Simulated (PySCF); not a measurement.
This PySCF input asks for the NMR shieldings of SMILES C1[CH2][Al]([O]CC)[CH2]C1, C6H13AlO; the geometry comes from GFN2-xTB.

```python
import basis_set_exchange as bse
import numpy as np
from pyscf import gto, dft
from pyscf.prop import nmr

atoms = """
C     3.595016    0.795720   -0.121926
C     2.919022   -0.169465    0.843401
O     1.544013   -0.237879    0.609363
Al   -0.064216   -0.219416    0.271393
C    -1.405225   -1.703197    0.086679
C    -2.668565   -0.843407    0.235083
C    -2.532399    0.484545   -0.529957
C    -1.341792    1.304286   -0.014538
H     3.153308    1.784344   -0.021385
H     3.452866    0.455998   -1.145388
H     4.659217    0.853853    0.091876
H     3.348191   -1.172142    0.729758
H     3.082652    0.161720    1.876173
H    -1.414282   -2.197324   -0.890792
H    -1.401002   -2.505451    0.829124
H    -3.557149   -1.373596   -0.121985
H    -2.823750   -0.611030    1.292689
H    -2.380192    0.252495   -1.587554
H    -3.469196    1.044361   -0.444945
H    -1.630757    1.830526    0.901813
H    -1.074681    2.082003   -0.734650
"""
names = dict.fromkeys(["C", "O", "Al", "H"], "pcSseg-1")
basis = {el: gto.basis.parse(bse.get_basis(n, elements=[el], fmt="nwchem")) for el, n in names.items()}
mol = gto.M(atom=atoms, basis=basis, charge=0, verbose=0)
mf = dft.RKS(mol, xc="PBE0")
mf.grids.level = 2
mf.grids.alignment = dft.numint.BLKSIZE   # the property module wants whole blocks of grid points
mf.conv_tol = 1e-9
mf.kernel()

calc = nmr.RKS(mf)   # GIAO
C = mf.mo_coeff
Co = C[:, mf.mo_occ > 0]
resp = mf.gen_response(singlet=True, hermi=2)
def vind(x):   # induced exchange potential for any number of trial vectors
    d = np.einsum("pi,xij,qj->xpq", C, 2 * x.reshape(-1, C.shape[1], Co.shape[1]), Co, optimize=True)
    return np.einsum("xpq,pi,qj->xij", resp(d - d.transpose(0, 2, 1)), C, Co, optimize=True).ravel()
mo1, _ = nmr.rhf.solve_mo1(calc, with_cphf=vind)
sigma = calc.kernel(mo1)
for i, s in enumerate(sigma):   # ppm
    print("%2d %-2s %9.2f" % (i, mol.atom_pure_symbol(i), np.trace(s) / 3))
```

Task: What are the results?

Result: 
```
 0 C     163.28
 1 C     121.20
 2 O     252.41
 3 Al    383.76
 4 C     180.73
 5 C     155.72
 6 C     155.98
 7 C     180.62
 8 H      30.13
 9 H      30.26
10 H      30.60
11 H      27.12
12 H      27.17
13 H      31.72
14 H      31.35
15 H      29.41
16 H      31.00
17 H      30.97
18 H      29.43
19 H      31.69
20 H      31.38
```

These numbers come from an equivalent density-fitted implementation of the same equations, which agrees with the script to about 0.01 ppm for H and up to a few tenths of a ppm for heavy atoms, so last digits may differ.

Size and cost of the density-fitted run: 208 basis functions, 78 s wall time on 1 thread of an Arm Neoverse N1, shared host; peak memory 0.94 GiB.
